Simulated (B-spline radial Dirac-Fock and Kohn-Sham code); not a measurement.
## Form factor and incoherent scattering function of Ds⁸⁶⁺

System: Ds⁸⁶⁺, configuration 1s2 2s2 2p6 3s2 3p6 3d6 (predicted ground configuration).

Calculated with a radial atomic solver, using configuration-average Dirac-Fock orbitals. f₀ is the Fourier transform of the spherical electron density, S the Waller-Hartree incoherent function, and s = sin θ/λ. The electron scattering factor follows from the Mott-Bethe formula f_e = 0.023934 Å⁻¹·(Z − f₀)/s².

```csv
s (Å⁻¹),f₀,S,f_e (Å)
0,24.000,0.000,–
0.03,23.999,0.001,2287.064
0.04,23.998,0.002,1286.489
0.05,23.996,0.004,823.367
0.07,23.992,0.007,420.103
0.08,23.990,0.009,321.650
0.1,23.985,0.015,205.869
0.12,23.978,0.021,142.976
0.15,23.965,0.033,91.518
0.19,23.944,0.052,57.054
0.23,23.918,0.077,38.947
0.29,23.871,0.122,24.512
0.36,23.801,0.187,15.919
0.44,23.704,0.278,10.668
0.54,23.556,0.416,7.095
0.67,23.321,0.634,4.621
0.83,22.969,0.958,3.024
1.02,22.467,1.414,2.014
1.27,21.684,2.116,1.311
1.56,20.629,3.040,0.879
1.93,19.120,4.323,0.584
2.39,17.112,5.970,0.389
2.95,14.678,7.903,0.262
```

f₀ starts at the number of electrons, 24. The sum of ⟨r²⟩ over the electrons is 0.2096 bohr². For an ion f_e diverges as s goes to zero, because of the net charge.
